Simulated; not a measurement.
Values are calculated unless marked as measured or tabulated.
Pd I, 46 electrons, occupied as [Ar] 3d10 4s1 4p6 4d10 5d1 (not the ground configuration). Level of theory: Dirac Kohn-Sham, AM05, spin-unpolarised, spherical densities, point nucleus; open shells are shared between the two j in proportion to 2j + 1 (a radial shooting solver on a logarithmic mesh with Libxc functionals).

Spin-orbit splittings of the eigenvalues, e(l+1/2) - e(l-1/2), with zeta = 2 splitting/(2l+1) and mean radii in bohr:

shell  occ.  splitting (eV)  zeta (eV)  <r> j=l-1/2  <r> j=l+1/2
2p        6           159.1      106.1       0.1172       0.1222
3p        6           27.76      18.51       0.3714       0.3823
3d       10           5.541      2.216       0.3556       0.3591
4p        6           4.564      3.043        1.012        1.044
4d       10          0.5084     0.2034        1.413        1.434
5p        0          0.2242     0.1495        3.986        4.172
5d        1        0.002284  0.0009135        10.57        10.59

Cost: the calculation behind this needed 0.29 s of wall time on one thread of Arm Neoverse N1. The host was shared with other jobs.
